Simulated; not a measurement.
Reactions of CH8GaNSi (`CN[SiH2][GaH2]`).

Calculated with an electronic-structure code (gas phase, PBE0-D4/def2-TZVP geometries, no zero-point term in ΔE). CCSD(T)/CBS adds triple-zeta CCSD(T) − MP2 to the extrapolated MP2 energy (def2 sets, frozen cores). This one scheme is used for every species. def2 core potentials past Kr. For Ga, Ge, I outer-core shells are correlated without core-valence functions, which leaves a few kJ/mol of doubt a bond. Scalar relativity is left out up to krypton. Each species was taken in one conformer, which may not be the lowest.

Problem. Order these by ΔE at CCSD(T)/CBS, lowest first. (An estimate is asked.)
A. `CN[SiH2][GaH2]` + H₂ → `CN[SiH3]` + `[GaH3]`
B. `CN[SiH2][GaH2]` + `[OH][AlH2]` → `[AlH2][O][GaH2]` + `CN[SiH3]`
C. `CN[SiH2][GaH2]` + H–F → `[F][GaH2]` + `CN[SiH3]`
D. `CN[SiH2][GaH2]` + `N=CO` → `O/C=[N]/[GaH2]` + `CN[SiH3]`
E. `CN[SiH2][GaH2]` + `[OH][GeH2][I]` → `C[O][GeH2][I]` + `N[SiH2][GaH2]`
F. `CN[SiH2][GaH2]` + `BN` → `BN[SiH2]NC` + `[GaH3]`
G. `CN[SiH2][GaH2]` + H–F → `CN[SiH2]F` + `[GaH3]`

Solution. G (-34.0 kcal/mol), C (-20.0 kcal/mol), B (-17.0 kcal/mol), F (-10.7 kcal/mol), D (-6.7 kcal/mol), A (-0.8 kcal/mol), E (+5.8 kcal/mol).

Largest T1 diagnostic: 0.016, for `O/C=[N]/[GaH2]`.

Wall times of runs on species here: PBE0-D4/def2-TZVP vibrational analysis (15 runs), 0.15 s to 6.6 min each. They ran on 2 to 4 threads of various AMD EPYC and Arm Neoverse processors (where recorded), plus one NVIDIA H100 GPU for one of the runs. Some shared hosts and GPUs; development build.
